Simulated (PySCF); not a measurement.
Isomers of C4H12OSSi2.

All values: PBE0/pcSseg-1 (PySCF) at GFN2-xTB geometries, gas phase, one conformer each.

Question: Rank by the highest Hirshfeld charge on any atom, highest value first.
A. `[CH3:1][O:2][C@@H:3]1[C@@H:4]([CH3:5])[Si@H:6]1[S:7][SiH3:8]` with C1–O2–C3–C4 158°, C4–Si6–S7–Si8 -86°
B. `[SiH3:1][S:2][CH2:3][O:4][SiH:5]1[CH2:6][CH2:7][CH2:8]1` with Si1–S2–C3–O4 -54°, S2–C3–O4–Si5 -66°, C3–O4–Si5–C6 -94°, O4–Si5–C6–C7 -119°, Si5–C6–C7–C8 16°, C6–C7–C8–Si5 -16°, O4–Si5–C8–C7 130°
C. `[SiH3:1][O:2][SiH2:3][S:4][CH2:5][CH:6]1[CH2:7][CH2:8]1` with Si1–O2–Si3–S4 40°, O2–Si3–S4–C5 35°, Si3–S4–C5–C6 66°, S4–C5–C6–C7 75°
D. `[CH3:1][C:2]([CH3:3])([CH:4]=[O:5])[SiH2:6][SiH2:7][SH:8]` with C1–C2–C4–O5 174°, C1–C2–Si6–Si7 -165°, C2–Si6–Si7–S8 -164°, Si6–Si7–S8–H 61°
E. `[CH3:1][S:2][Si@@H:3]1[C@@H:4]([CH3:5])[C@@H:6]1[O:7][SiH3:8]` with C1–S2–Si3–C4 98°, C4–C6–O7–Si8 73°
F. `[CH3:1][C@@H:2]([S:3][SiH3:4])[C:5](=[O:6])[CH2:7][SiH3:8]` with C1–C2–S3–Si4 77°, C1–C2–C5–O6 -67°, C2–C5–C7–Si8 -91°

Answer: B (+0.412 e), C (+0.396 e), E (+0.385 e), F (+0.340 e), A (+0.310 e), D (+0.242 e).

Question: Rank by LUMO energy, highest first.
A. `[CH3:1][C:2]([CH3:3])([CH:4]=[O:5])[SiH2:6][SiH2:7][SH:8]` with C1–C2–C4–O5 174°, C1–C2–Si6–Si7 -165°, C2–Si6–Si7–S8 -164°, Si6–Si7–S8–H 61°
B. `[CH3:1][C@@H:2]([S:3][SiH3:4])[C:5](=[O:6])[CH2:7][SiH3:8]` with C1–C2–S3–Si4 77°, C1–C2–C5–O6 -67°, C2–C5–C7–Si8 -91°
C. `[CH3:1][S:2][Si@@H:3]1[C@@H:4]([CH3:5])[C@@H:6]1[O:7][SiH3:8]` with C1–S2–Si3–C4 98°, C4–C6–O7–Si8 73°
D. `[CH3:1][CH2:2][Si@@H:3]([S:4][SiH3:5])[C:6]([CH3:7])=[O:8]` with C1–C2–Si3–S4 159°, C2–Si3–S4–Si5 144°, C2–Si3–C6–C7 43°
E. `[SiH3:1][S:2][CH2:3][O:4][SiH:5]1[CH2:6][CH2:7][CH2:8]1` with Si1–S2–C3–O4 -54°, S2–C3–O4–Si5 -66°, C3–O4–Si5–C6 -94°, O4–Si5–C6–C7 -119°, Si5–C6–C7–C8 16°, C6–C7–C8–Si5 -16°, O4–Si5–C8–C7 130°
F. `[CH2:1]=[CH:2][Si@H:3]([O:4][CH3:5])[SiH2:6][S:7][CH3:8]` with C1–C2–Si3–O4 151°, C2–Si3–O4–C5 61°, C2–Si3–Si6–S7 -58°, Si3–Si6–S7–C8 -175°

Answer: E (0.17 eV), C (-0.21 eV), F (-0.48 eV), B (-1.31 eV), D (-1.45 eV), A (-1.61 eV).

Question: Rank by HOMO energy, lowest first.
A. `[CH3:1][S:2][Si@@H:3]1[C@@H:4]([CH3:5])[C@@H:6]1[O:7][SiH3:8]` with C1–S2–Si3–C4 98°, C4–C6–O7–Si8 73°
B. `[CH3:1][S:2][C@@H:3]([SiH3:4])[SiH2:5][C:6]([CH3:7])=[O:8]` with C1–S2–C3–Si4 -57°, S2–C3–Si5–C6 -96°, C3–Si5–C6–C7 -141°
C. `[CH3:1][O:2][C@@H:3]1[C@@H:4]([CH3:5])[Si@H:6]1[S:7][SiH3:8]` with C1–O2–C3–C4 158°, C4–Si6–S7–Si8 -86°
D. `[CH3:1][O:2][C@@H:3]1[C@@H:4]([SiH3:5])[Si@@H:6]1[S:7][CH3:8]` with C1–O2–C3–C4 -76°, C4–Si6–S7–C8 -99°
E. `[O:1]=[C:2]([CH2:3][CH2:4][SiH3:5])[CH2:6][SiH2:7][SH:8]` with O1–C2–C3–C4 21°, C2–C3–C4–Si5 -46°, O1–C2–C6–Si7 23°, C2–C6–Si7–S8 55°, C6–Si7–S8–H -64°
F. `[SiH3:1][S:2][CH2:3][O:4][SiH:5]1[CH2:6][CH2:7][CH2:8]1` with Si1–S2–C3–O4 -54°, S2–C3–O4–Si5 -66°, C3–O4–Si5–C6 -94°, O4–Si5–C6–C7 -119°, Si5–C6–C7–C8 16°, C6–C7–C8–Si5 -16°, O4–Si5–C8–C7 130°

Answer: E (-7.33 eV), F (-7.09 eV), D (-6.75 eV), A (-6.58 eV), C (-6.30 eV), B (-6.11 eV).

All values together:

```csv
SMILES,μ (D),HOMO (eV),LUMO (eV),lowest IAO charge (e),highest IAO charge (e),lowest Hirshfeld charge (e),highest Hirshfeld charge (e)
CO[C@@H]1[C@@H](C)[Si@H]1S[SiH3],0.95,-6.30,-0.26,-0.419 (S),+0.631 (Si),-0.173 (S),+0.310 (Si)
CS[C@@H]([SiH3])[SiH2]C(C)=O,2.40,-6.11,-1.34,-0.732 (C),+0.672 (Si),-0.201 (C),+0.313 (Si)
O=C(CC[SiH3])C[SiH2]S,4.09,-7.33,-1.15,-0.602 (C),+0.709 (Si),-0.168 (C),+0.314 (Si)
[SiH3]SCO[SiH]1CCC1,0.79,-7.09,0.17,-0.612 (O),+1.099 (Si),-0.209 (O),+0.412 (Si)
[SiH3]O[SiH2]SCC1CC1,1.86,-6.79,-0.15,-0.892 (O),+0.938 (Si),-0.300 (O),+0.396 (Si)
C=C[Si@H](OC)[SiH2]SC,1.55,-6.61,-0.48,-0.640 (O),+0.884 (Si),-0.227 (O),+0.335 (Si)
CS[Si@@H]1[C@@H](C)[C@@H]1O[SiH3],1.69,-6.58,-0.21,-0.629 (O),+0.873 (Si),-0.206 (O),+0.385 (Si)
CC(C)(C=O)[SiH2][SiH2]S,4.95,-6.74,-1.61,-0.419 (C),+0.438 (Si),-0.189 (S),+0.242 (Si)
CC[Si@@H](S[SiH3])C(C)=O,4.04,-6.98,-1.45,-0.535 (C),+0.761 (Si),-0.193 (S),+0.321 (Si)
CO[C@@H]1[C@@H]([SiH3])[Si@@H]1SC,1.82,-6.75,-0.37,-0.670 (C),+0.707 (Si),-0.218 (C),+0.304 (Si)
C[C@@H](S[SiH3])C(=O)C[SiH3],3.81,-6.80,-1.31,-0.575 (C),+0.623 (Si),-0.180 (O),+0.340 (Si)
```

Conformers: `[CH3:1][O:2][C@@H:3]1[C@@H:4]([CH3:5])[Si@H:6]1[S:7][SiH3:8]` with C1–O2–C3–C4 158°, C4–Si6–S7–Si8 -86°; `[CH3:1][S:2][C@@H:3]([SiH3:4])[SiH2:5][C:6]([CH3:7])=[O:8]` with C1–S2–C3–Si4 -57°, S2–C3–Si5–C6 -96°, C3–Si5–C6–C7 -141°; `[O:1]=[C:2]([CH2:3][CH2:4][SiH3:5])[CH2:6][SiH2:7][SH:8]` with O1–C2–C3–C4 21°, C2–C3–C4–Si5 -46°, O1–C2–C6–Si7 23°, C2–C6–Si7–S8 55°, C6–Si7–S8–H -64°; `[SiH3:1][S:2][CH2:3][O:4][SiH:5]1[CH2:6][CH2:7][CH2:8]1` with Si1–S2–C3–O4 -54°, S2–C3–O4–Si5 -66°, C3–O4–Si5–C6 -94°, O4–Si5–C6–C7 -119°, Si5–C6–C7–C8 16°, C6–C7–C8–Si5 -16°, O4–Si5–C8–C7 130°; `[SiH3:1][O:2][SiH2:3][S:4][CH2:5][CH:6]1[CH2:7][CH2:8]1` with Si1–O2–Si3–S4 40°, O2–Si3–S4–C5 35°, Si3–S4–C5–C6 66°, S4–C5–C6–C7 75°; `[CH2:1]=[CH:2][Si@H:3]([O:4][CH3:5])[SiH2:6][S:7][CH3:8]` with C1–C2–Si3–O4 151°, C2–Si3–O4–C5 61°, C2–Si3–Si6–S7 -58°, Si3–Si6–S7–C8 -175°; `[CH3:1][S:2][Si@@H:3]1[C@@H:4]([CH3:5])[C@@H:6]1[O:7][SiH3:8]` with C1–S2–Si3–C4 98°, C4–C6–O7–Si8 73°; `[CH3:1][C:2]([CH3:3])([CH:4]=[O:5])[SiH2:6][SiH2:7][SH:8]` with C1–C2–C4–O5 174°, C1–C2–Si6–Si7 -165°, C2–Si6–Si7–S8 -164°, Si6–Si7–S8–H 61°; `[CH3:1][CH2:2][Si@@H:3]([S:4][SiH3:5])[C:6]([CH3:7])=[O:8]` with C1–C2–Si3–S4 159°, C2–Si3–S4–Si5 144°, C2–Si3–C6–C7 43°; `[CH3:1][O:2][C@@H:3]1[C@@H:4]([SiH3:5])[Si@@H:6]1[S:7][CH3:8]` with C1–O2–C3–C4 -76°, C4–Si6–S7–C8 -99°; `[CH3:1][C@@H:2]([S:3][SiH3:4])[C:5](=[O:6])[CH2:7][SiH3:8]` with C1–C2–S3–Si4 77°, C1–C2–C5–O6 -67°, C2–C5–C7–Si8 -91°.

Time and hardware: 11 timed runs behind this (PBE0/pcSseg-1 NMR shielding; inputs of 20 atoms) needed 22 s to 3.1 min of wall time each (median 52 s), on one thread of various AMD EPYC, Arm Neoverse and Intel Xeon processors (where recorded). Some hosts were shared with other jobs, which can slow a run.
